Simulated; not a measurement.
Reaction (formal exchange of groups at a Ga–S bond): `FC[S][GaH2]` + `CB[SiH3]` → `[SiH3]B[CH2][GaH2]` + `FCS`

Program: an electronic-structure code. Geometries: PBE0-D4/def2-TZVP. ΔE: electronic, gas phase. CCSD(T)/CBS is the MP2 limit (def2-TZVPP, def2-QZVPP) plus CCSD(T) − MP2 in def2-TZVPP, frozen cores. Functionals use def2-TZVPP. HSE06 is defined as in plane-wave codes. For Ga outer-core shells are correlated without core-valence functions, which leaves a few kJ/mol of doubt a bond. Scalar relativity is left out up to krypton. One conformer a species, not always the lowest.

| level | ΔE (kJ/mol) |
| --- | --- |
| BLYP-D4 | 71.5 |
| PBE | 69.2 |
| BLYP | 77.8 |
| r2SCAN | 72.6 |
| HSE06 | 71.0 |
| CAM-B3LYP | 76.8 |
| MP2/def2-QZVPP | 64.5 |
| HF/CBS(def2) | 92.7 |

What does CCSD(T)/CBS give? (An estimate is asked.)

The program gave: +67.0 kJ/mol. The listed levels differ from it by 4.5, 2.2, 10.8, 5.6, 4.0, 9.8, -2.5, 25.7 kJ/mol.

Largest T1 diagnostic among the species: 0.013.

At CCSD(T), def2-SVP lies +8.9 kJ/mol from the extrapolated value and def2-TZVPP −2.0 kJ/mol. The D4 term adds −4.9 kJ/mol with B3LYP and −2.7 kJ/mol with PBE0; it sums over pairs of atoms, weighted by their polarisabilities, and B3LYP, whose exchange is more repulsive, gets the larger term.

CCSD(T)/CBS has its own doubt, a few kJ/mol and more with outer-core shells, so smaller differences from it don't rank the levels.

B3LYP here is the variant with VWN-RPA as its local correlation; programs differ in this.

Wall times of runs on species here (6 to 12 atoms): BLYP-D4/def2-TZVPP single point (4 runs), 1.1 to 2.2 s each; CCSD(T)/def2-SVP single point (4 runs), 0.75 to 3.4 s each; PBE0-D4/def2-TZVP relaxation (4 runs), 13 s to 1.7 min each; PBE0-D4/def2-TZVP vibrational analysis (4 runs), 38 s to 1.8 min each. They ran on 2 to 4 threads of various Arm Neoverse and Intel Xeon processors (where recorded). Some hosts were shared, so the times are rough. The program was a development build.
